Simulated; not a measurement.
Reactions of `[OH][Al]([F])[Cl]`.

Computed with an electronic-structure code on PBE0-D4/def2-TZVP structures; ΔE is electronic, products minus reactants. CCSD(T)/CBS adds triple-zeta CCSD(T) − MP2 to the extrapolated MP2 energy (def2 sets, frozen cores). Small cases extrapolate CCSD(T) itself. DFT in def2-TZVPP. No spin–orbit coupling; open shells (•) take unrestricted orbitals. Spin–orbit coupling would lower the free atoms: a little for F. Bonds to Br, Se are less sure, by a few kJ/mol each and by 10 to 20 or more in all where they break to atoms, as the def2 sets lack core-valence functions. Scalar relativity is left out up to krypton. One conformer a species, not always the lowest.

```tsv
reaction	PBE0-D4 (kJ/mol)	CCSD/CBS(def2) (kJ/mol)	B2PLYP (kJ/mol)
`[OH][Al]([F])[Cl]` + SiH₄ → `[OH][Al]([F])[SiH3]` + HCl	134	148	149
`[OH][Al]([F])[Cl]` + `C=CC` → `C=C[CH2][Al]([F])[Cl]` + H₂O	117	134	141
`[OH][Al]([F])[Cl]` + H₂S → `[OH][Al]([F])[SH]` + HCl	44	49	49
`[OH][Al]([F])[Cl]` + F• → `[O][Al]([F])[Cl]`• + H–F	-44	-45	-44
`[OH][Al]([F])[Cl]` + `BO` → `B[O][Al]([OH])[F]` + HCl	35	27	27
`[OH][Al]([F])[Cl]` + CH₃OH → `C[O][Al]([OH])[F]` + HCl	33	29	25
`[OH][Al]([F])[Cl]` + H₂Se → `[F][Al]([Cl])[SeH]` + H₂O	7	13	22
`[OH][Al]([F])[Cl]` + HBr → `[OH][Al]([F])[Br]` + HCl	0	-1	2
`[OH][Al]([F])[Cl]` + HCl → `[OH][Al]([Cl])[Cl]` + H–F	14	21	25
`[OH][Al]([F])[Cl]` + CH₃OH → `C[O][Al]([OH])[Cl]` + H–F	45	47	49
```

Task: Give the CCSD(T)/CBS values in the same order. (Best estimate.)

Result: Computed: 146, 129, 47, -46, 29, 29, 11, -1, 19, 46 kJ/mol.

Largest T1 diagnostic: 0.014, for `BO`.

Extrapolated directly: `[OH][Al]([F])[Cl]` + CH₃OH → `C[O][Al]([OH])[F]` + HCl.

Wall-clock times of runs on species here (2 to 11 atoms): PBE0-D4/def2-TZVPP single point (21 runs), 0.15 to 7.5 s each; PBE0-D4/def2-TZVP vibrational analysis (21 runs), 0.8 s to 4 min each. They ran on 2 to 4 threads of various AMD EPYC, Arm Neoverse and Intel Xeon processors (where recorded). Some hosts were shared, and the program was a development build.
